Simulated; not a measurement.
Q: The mean radii <r> (bohr) of the occupied orbitals of an atom or ion are listed with their occupations. All-electron calculation, scalar-relativistic Kohn-Sham, BLYP, spin-polarised, spherical densities, finite nucleus; Fermi nuclear charge, rms radius of each element as measured or else 0.836 A^(1/3) + 0.57 fm. Program: a radial shooting solver on a logarithmic mesh with Libxc functionals.

| orbital | occ. | <r> |
|---|---|---|
| 1s up | 1 | 0.01200 |
| 1s down | 1 | 0.01200 |
| 2s up | 1 | 0.05004 |
| 2s down | 1 | 0.05002 |
| 2p up | 3 | 0.04772 |
| 2p down | 3 | 0.04770 |
| 3s up | 1 | 0.1244 |
| 3s down | 1 | 0.1245 |
| 3p up | 3 | 0.1282 |
| 3p down | 3 | 0.1283 |
| 3d up | 2 | 0.1153 |

Name the element and its charge. Open shells, if any, are filled with parallel spins first.

A: Z = 100, fermium, charge +80: Fm80+ in [Ar] 3d2. The 1s radius gives Z: for a bare nucleus <r> = (2 gamma + 1)/(2Z) with gamma = sqrt(1 - (Z/c)^2), 0.01184 bohr for Z = 100, and screening makes it slightly larger (0.01200 here). The occupations add up to 20, and the charge is Z minus that.

The calculation behind this needed 0.17 s on one thread (processor not recorded).
